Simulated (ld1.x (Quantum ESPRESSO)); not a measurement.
Building the PAW potential for Pr (PBEsol, scalar-relativistic).

ld1.x (Quantum ESPRESSO) 7.5 input, shortened:

```
&input
   title='Pr', zed=59., rel=1, dft='PBESOL', iswitch=3,
   config='[Xe] 4f2 5d1.5 6s1.5 6p0'
 /
 &inputp
   pseudotype=3, lpaw=.true., tm=.true., lloc=-1, rcloc=2.50,
   nlcc=.false.,
   which_augfun='PSQ', rmatch_augfun_nc=.true.
 /
6
5S  1  0   2.00   0.00  1.90  2.40  0.0
6S  2  0   1.50   0.00  1.90  2.40  0.0
5P  2  1   6.00   0.00  2.25  2.85  0.0
6P  3  1   0.00   0.00  2.25  2.85  0.0
5D  3  2   1.50   0.00  2.25  2.90  0.0
5D  3  2   0.00   0.40  2.25  2.90  0.0
 &test
   configts(1)='5s2 5p6 5d1.5 6s1.5 6p0'
 /
```

All-electron outer shells of the reference configuration (PBEsol, scalar-relativistic, ld1.x):

| shell | level (eV) | outermost node (bohr) | outermost maximum (bohr) |
| --- | --- | --- | --- |
| 4d | -115.93 | 0.30 | 0.64 |
| 5s | -41.35 | 0.73 | 1.33 |
| 5p | -23.20 | 0.79 | 1.51 |
| 4f | -5.42 | – | 0.68 |
| 6s | -3.55 | 1.78 | 3.71 |
| 5d | -2.52 | 0.90 | 2.14 |
| 6p | -1.18 | 2.12 | 4.94 |

What the tests gave:

* Configuration tests: test run stopped at test 1 of 7 (negative rho)
* Lowest eigenvalue of the overlap operator: -0.29 (p channel); it is negative, so in a basis up to 400 Ry S is not positive definite and the file is unfit for use
* Density cutoff estimated by the generator: 130 Ry

The ghost test of this file was not conclusive. Its overlap operator is not positive definite in a basis up to 400 Ry (lowest eigenvalue p -0.29), so the file is unfit for use: the generalised eigenproblem breaks down once the basis is large enough, and its test numbers describe a broken file.

Generation and tests took about 5.4 s on one core of a shared server CPU.
